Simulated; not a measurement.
Values are calculated unless marked as measured or tabulated.
The bismuth ion Bi2+, 81 electrons, occupied as [Hg] 6p1 (the NIST ground configuration).

Code: a radial shooting solver on a logarithmic mesh with Libxc functionals. Model: scalar-relativistic Kohn-Sham, r2SCAN, spin-polarised, spherical densities, finite nucleus; open shells are filled with parallel spins first (spin-orbit coupling, left out, can overturn this in heavy ions); meta-GGA in the generalised Kohn-Sham scheme; Fermi nuclear charge, rms radius 5.5211 fm.

Energy parts (hartree):
part                       energy
total                 -21525.9606
kinetic                24399.3484
electron-nucleus      -53740.6047
Hartree                 8209.9371
exchange-correlation    -394.6415

Orbitals (lengths in bohr, moments of r in powers of bohr):
orbital  occ.  eigenvalue (hartree)      <r^2>
1s up       1             -3334.834  0.0003464
1s down     1             -3334.833  0.0003464
2s down     1             -600.8651   0.005244
2s up       1             -600.8651   0.005244
2p up       3             -514.1367   0.004487
2p down     3             -514.1362   0.004487
3s up       1             -145.9851    0.03365
3s down     1             -145.9848    0.03365
3p up       3             -121.1015    0.03498
3p down     3             -121.1011    0.03498
3d up       5             -96.01884    0.02904
3d down     5             -96.01846    0.02904
4s up       1             -34.27533     0.1603
4s down     1             -34.27453     0.1603
4p up       3             -26.08786     0.1837
4p down     3             -26.08705     0.1837
4d up       5             -16.67009     0.2057
4d down     5             -16.66915     0.2057
5s up       1              -6.55441     0.7784
5s down     1              -6.55182     0.7788
4f up       7              -6.31995     0.2322
4f down     7              -6.31883     0.2322
5p up       3              -4.25826      1.016
5p down     3              -4.25676      1.016
5d up       5              -1.66811      1.742
5d down     5              -1.66317      1.719
6s up       1              -1.16045      4.880
6s down     1              -1.11923      4.723
6p up       1              -0.72406      7.553
6p down     0              -0.66719      7.339
7s up       0              -0.33207      26.71
6d up       0              -0.29763      19.55

The highest occupied level is 6p up at -19.703 eV. Summed over all electrons, <r^2> = 49.45 bohr^2, which gives a Langevin (diamagnetic) susceptibility term of -39.2 x 10^-6 cm^3/mol. Spin moment in Bohr magnetons: 1. The electron density at the nucleus is 3.212e+06 e/bohr^3 (large components only). The spin density at the nucleus is -18.30 e/bohr^3 (1s -0.64, 2s 0.29, 3s 0.36, 4s 0.30, 5s 1.72, 6s -20.33). The density falls to 0.001 e/bohr^3 at r = 3.91 bohr.

Cost: the run behind this took 0.28 s of wall time on one thread (processor not recorded).
